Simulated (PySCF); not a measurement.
In(Et)(OH)2 (C₂H₇InO₂), SMILES C[CH2][In]([OH])[OH].

The structure is a stationary point at B3LYP-D3(BJ)/def2-SVP. The structure was generated by enumeration; whether it is a known compound was not checked. The def2 effective core potentials stand for the cores of In; spin–orbit coupling is left out. Other conformers were not sampled.

Two levels are set side by side: TDA-PBE/def2-SVPD (PySCF) and TDA-ωB97X/def2-SVPD (PySCF). Vertical, same geometry. The lowest singlet is HOMO→LUMO 100 % with PBE and HOMO−1→LUMO 79 % with the other functional; states are paired by order. Differences are taken from unrounded values.

```json
[
 {"quantity": "lowest singlet excitation (eV)", "TDA-ωB97X": "5.91"},
 {"quantity": "lowest triplet excitation (TDA) (eV)", "TDA-ωB97X": "5.05"},
 {"quantity": "first bright state (f over 0.05) (eV)", "TDA-ωB97X": "6.31"},
 {"quantity": "its oscillator strength", "TDA-ωB97X": "0.25"}
]
```

Question: What does TDA-PBE give, and how far is it from TDA-ωB97X? (The exact figures need the calculation; the answer reports its results.)

Answer: 
```tsv
quantity	TDA-PBE	TDA-PBE minus TDA-ωB97X
lowest singlet excitation (eV)	4.44	-1.47
lowest triplet excitation (TDA) (eV)	4.19	-0.86
first bright state (f over 0.05) (eV)	5.28	-1.04
its oscillator strength	0.14	-0.11
```

Functionals without exact exchange tend to place singlet excitations lower, as here. Differences between two approximate levels are no errors against the true value.

Rough cost on one machine, each run with all the roots and properties that it gave: TDA-ωB97X against TDA-PBE about 3 times.
